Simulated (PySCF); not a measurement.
Isomers of C4H9ClSi. The calculation used PySCF, PBE0-D3(BJ)/def2-SVP geometry optimisation, gas phase. One conformer each; no zero-point energy, no entropy. No frequencies were run at this level. Point groups hold within 0.08 Å.

Question: Rank from lowest to highest electronic energy at this level (kcal/mol).
A. `[Cl:1][C@@H:2]1[CH2:3][CH2:4][SiH2:5][CH2:6]1` with Cl1–C2–C3–C4 -69°, C2–C3–C4–Si5 -32°, C3–C4–Si5–C6 8°, C4–Si5–C6–C2 17°
B. `[SiH3:1][C@H:2]1[CH2:3][C@H:4]([Cl:5])[CH2:6]1` with Si1–C2–C3–C4 99°, C2–C3–C4–Cl5 141°, C3–C4–C6–C2 -19°, Si1–C2–C6–C4 -99°
C. `[Cl:1][SiH:2]1[CH2:3][CH2:4][CH2:5][CH2:6]1` with Cl1–Si2–C3–C4 125°, Si2–C3–C4–C5 -33°, C3–C4–C5–C6 50°, C4–C5–C6–Si2 -39°
D. `[CH2:1]=[C:2]([CH2:3][SiH3:4])[CH2:5][Cl:6]` with C1–C2–C3–Si4 -96°, C1–C2–C5–Cl6 -121°

Answer: C (0.0), A (35.1), D (62.8), B (63.0).

As drawn, the highest has a four-membered ring, which the lowest lacks. Neighbours under 2.5 kcal/mol apart (C=C(C[SiH3])CCl and [SiH3][C@H]1C[C@H](Cl)C1) can change places with a better method, another conformer or zero-point energy.

```
                  SMILES      E (Eh)  E rel (kcal/mol)  dipole (D)  point group      A, B, C (MHz)
           Cl[SiH]1CCCC1  -906.80441               0.0        2.06           C1   4216, 1523, 1357
     Cl[C@@H]1CC[SiH2]C1  -906.74844              35.1        1.88           C1   3478, 1806, 1633
         C=C(C[SiH3])CCl  -906.70427              62.8        1.38           C1   3232, 1253, 1012
[SiH3][C@H]1C[C@H](Cl)C1  -906.70409              63.0        1.43           Cs  6998, 1018, 990.9
```

Question: How do the relative energies change in single points at CAM-B3LYP/def2-SVPD (no added dispersion term) on the same geometries?

Answer: 
```tsv
SMILES	PBE0-D3(BJ)/def2-SVP (kcal/mol)	CAM-B3LYP/def2-SVPD (kcal/mol)	shift
Cl[SiH]1CCCC1	0.0	0.0	0.0
Cl[C@@H]1CC[SiH2]C1	35.1	35.3	+0.2
C=C(C[SiH3])CCl	62.8	58.0	-4.8
[SiH3][C@H]1C[C@H](Cl)C1	63.0	60.8	-2.2
```

Each column counts from its own lowest isomer. The order is unchanged; the largest shift is 4.8 kcal/mol.

Wall time of the runs with 15 atoms in the input: TDDFT CAM-B3LYP/def2-SVPD (4 runs), 49 to 99 s each; PBE0-D3(BJ)/def2-SVP geometry optimisation (4 runs), 47 s to 4.4 min each. They ran on one thread (processor not recorded). Each time covers all that its run computed.
